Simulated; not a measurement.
Trial structure: [H9Si4]+ (intended: bonds 9 H–Si, 3 Si–Si), all coordinates scaled by 1.25.

```xyz
13

Si     3.6735     1.5522     0.4887
Si     0.9236     1.1536    -0.4776
Si    -0.5481    -1.3406     0.2375
Si    -3.4399    -1.1791    -0.2279
H      4.8536     0.1784     0.7857
H      4.7063     2.9920     1.0046
H      0.1830     2.7325     0.1422
H      1.2423     1.4760    -2.2688
H      0.4001    -2.6168    -0.6901
H      0.0049    -1.5765     1.9801
H     -4.2736    -1.0870     1.3927
H     -3.7412     0.3541    -1.1891
H     -3.9845    -2.6388    -1.1781
```
Charge +1, spin multiplicity 1.

Method: B3LYP (VWN5)/def2-TZVP, restricted.

After 41 energy evaluations the energy has fallen by 902.5 kJ/mol and it rearranges. Against the start: Newly counted as bonds: Si1–Si2 (2.94 → 2.33 Å), Si1–H5 (1.84 → 1.47 Å), Si1–H6 (1.85 → 1.47 Å), Si1–H10 (5.05 → 1.67 Å), Si2–Si3 (2.98 → 2.35 Å), Si2–H7 (1.85 → 1.47 Å), Si2–H8 (1.85 → 1.47 Å), Si3–Si4 (2.93 → 2.38 Å), and also Si3–H9, Si3–H10, Si4–H11, Si4–H12 and Si4–H13. All but Si1–H10 are the intended bonds, restored after the stretch; H10 now bridges Si1 and Si3. The end point (C1): minimum.

Final geometry:
```xyz
13

Si     1.8791     0.4513     0.8225
Si     0.8748     1.5592    -0.9631
Si    -0.1602    -0.5294    -0.6779
Si    -2.3007    -0.9445     0.2678
H      3.1163    -0.3277     0.6449
H      1.5123     0.7886     2.2092
H      0.0692     2.7238    -0.5637
H      1.7057     1.6842    -2.1703
H      0.4959    -1.5737    -1.4962
H      0.8009    -0.8189     0.6769
H     -2.4991     0.1027     1.2884
H     -3.2284    -0.8099    -0.8727
H     -2.2656    -2.3056     0.8341
```

Bonds are judged by distance (1.2 times the sum of covalent radii, 1.32 for bridging hydrogen, 1.5 where pieces are held stiffly; atoms across a flat four-ring of two O, N, S or halogen bridges, and doubly bridged s-block atoms, are not joined).
